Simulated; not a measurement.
Series [SnX3]-: vertical IE (eV) at several levels, gas phase, relaxed structures. Core potentials for Sn in the def2 sets, no spin–orbit coupling. The structures are stationary points that may keep the symmetry of their start. Remarks come from the PBE and PBE0 runs and from stability tests at other levels; not every state was tested. A HOMO above zero means that the electron is unbound at that level and held by the basis, or that self-interaction error raises the level; the energy of removing that electron tells which.

| species | state | geometry | PBE-D4/def2-TZVPD | r2SCAN-D4/def2-TZVPD | PBE0-D4/def2-TZVPD | remarks |
| --- | --- | --- | --- | --- | --- | --- |
| [SnF3]- (SnF3⁻) | singlet to doublet | PBE0-D4/def2-TZVPD | 4.30 | 4.38 | 4.50 | – |
| [SnBr3]- (SnBr3⁻) | singlet to doublet | B3LYP-D4/def2-SVPD | 4.37 | 4.53 | 4.60 | – |
| [SnH3]- (SnH3⁻) | singlet to doublet | PBE-D4/def2-TZVPD | 2.39 | 2.36 | 2.38 | HOMO above zero at PBE or PBE0 |
| [SnCl3]- (SnCl3⁻) | singlet to doublet | PBE-D4/def2-SVPD | 4.52 | 4.65 | 4.74 | – |
| [SnMe3]- (C3H9Sn⁻) | singlet to doublet | PBE0-D4/def2-SVPD | 1.98 | 1.93 | 1.98 | HOMO above zero at PBE or PBE0 |

Over the 5 species that have every level, the mean is 3.51 at PBE-D4/def2-TZVPD, 3.57 at r2SCAN-D4/def2-TZVPD, 3.64 at PBE0-D4/def2-TZVPD.

Timing: 50 timed runs behind this (inputs of 4 to 13 atoms) took 0.25 to 37 s of wall time each (median 4.2 s), on 4 threads of various Arm Neoverse and Intel Xeon processors. Among them: PBE-D4/def2-SVPD relaxation (4 atoms), 2.4 s; PBE0-D4/def2-SVPD relaxation (13 atoms), 13 s. The times give a sense of scale, and aren't a controlled comparison. The hosts were shared, so the times are rough. The program was a development build.
